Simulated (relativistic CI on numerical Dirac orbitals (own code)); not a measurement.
# Inner-shell lines of Cs²⁶⁺

Method of calculation: Dirac-Coulomb-Breit CI, KLI orbitals optimised for each configuration, model QED (radiative potential, 1s self-energy scaled to tabulated hydrogen-like ionisation energies), unscaled Slater integrals (own radial code, finite nucleus).

Configurations in the expansion (outside the closed core [Ar]): 3d¹⁰4s, 3d⁹4s4p, 3d⁹4s4f, 3d⁹4s5p, 3d⁹4p², 3d¹⁰4p, 3d⁹4p4f. Levels of other configurations are missing.

The table holds the strongest lines. The upper levels have an inner-shell vacancy. Auger decay, open to those above the ionisation limit, is not computed, and radiative decays to configurations outside the model are missing too. Absolute energies can be off by a few tenths of a per cent, so close lines can change order. LS names give the leading component, which can be well under half, for lower levels too. Brackets number the levels in order of energy.

| E (eV) | Upper | Lower | A (s⁻¹) | gA (s⁻¹) |
| --- | --- | --- | --- | --- |
| 695.99 | 3d⁹4p² ²P3/2 [33] | 3d¹⁰4p ²P°1/2 [2] | 1.45e+12 | 5.81e+12 |
| 697.26 | 3d⁹4p² ²D5/2 [47] | 3d¹⁰4p ²P°3/2 [3] | 2.13e+12 | 1.28e+13 |
| 697.36 | 3d⁹4p² ²P3/2 [48] | 3d¹⁰4p ²P°3/2 [3] | 1.87e+12 | 7.50e+12 |
| 888.51 | 3d⁹4p4f ⁴F3/2 [115] | 3d¹⁰4p ²P°1/2 [2] | 4.55e+12 | 1.82e+13 |
| 888.84 | 3d⁹4p4f ²D3/2 [165] | 3d¹⁰4p ²P°3/2 [3] | 3.04e+12 | 1.22e+13 |
| 889.15 | 3d⁹4p4f ⁴D1/2 [116] | 3d¹⁰4p ²P°1/2 [2] | 6.68e+12 | 1.34e+13 |
| 889.30 | 3d⁹4s4f ⁴D°1/2 [76] | 3d¹⁰4s ²S1/2 [1] | 4.95e+12 | 9.90e+12 |
| 890.19 | 3d⁹4s4f ²D°3/2 [77] | 3d¹⁰4s ²S1/2 [1] | 5.01e+12 | 2.01e+13 |
| 890.65 | 3d⁹4p4f ²D5/2 [169] | 3d¹⁰4p ²P°3/2 [3] | 2.77e+12 | 1.66e+13 |
| 891.53 | 3d⁹4p4f ⁴P1/2 [170] | 3d¹⁰4p ²P°3/2 [3] | 5.12e+12 | 1.02e+13 |
| 899.67 | 3d⁹4p4f ²D5/2 [191] | 3d¹⁰4p ²P°3/2 [3] | 1.52e+12 | 9.15e+12 |
| 914.49 | 3d⁹4p4f ²D3/2 [175] | 3d¹⁰4p ²P°1/2 [2] | 7.02e+13 | 2.81e+14 |
| 915.03 | 3d⁹4p4f ²P3/2 [204] | 3d¹⁰4p ²P°3/2 [3] | 7.54e+13 | 3.02e+14 |
| 915.19 | 3d⁹4p4f ²P1/2 [176] | 3d¹⁰4p ²P°1/2 [2] | 6.86e+13 | 1.37e+14 |
| 915.28 | 3d⁹4s4f ²P°1/2 [92] | 3d¹⁰4s ²S1/2 [1] | 7.59e+13 | 1.52e+14 |
| 915.77 | 3d⁹4s4f ²P°3/2 [93] | 3d¹⁰4s ²S1/2 [1] | 7.42e+13 | 2.97e+14 |
| 915.92 | 3d⁹4p4f ²D5/2 [205] | 3d¹⁰4p ²P°3/2 [3] | 6.98e+13 | 4.19e+14 |
| 916.08 | 3d⁹4p4f ²P3/2 [179] | 3d¹⁰4p ²P°1/2 [2] | 1.92e+12 | 7.68e+12 |
| 916.91 | 3d⁹4p4f ²S1/2 [206] | 3d¹⁰4p ²P°3/2 [3] | 7.91e+13 | 1.58e+14 |
| 922.26 | 3d⁹4p4f ²P1/2 [195] | 3d¹⁰4p ²P°1/2 [2] | 5.64e+12 | 1.13e+13 |

Timing: the calculation behind this took 1.1 s of wall time on one thread (processor not recorded).
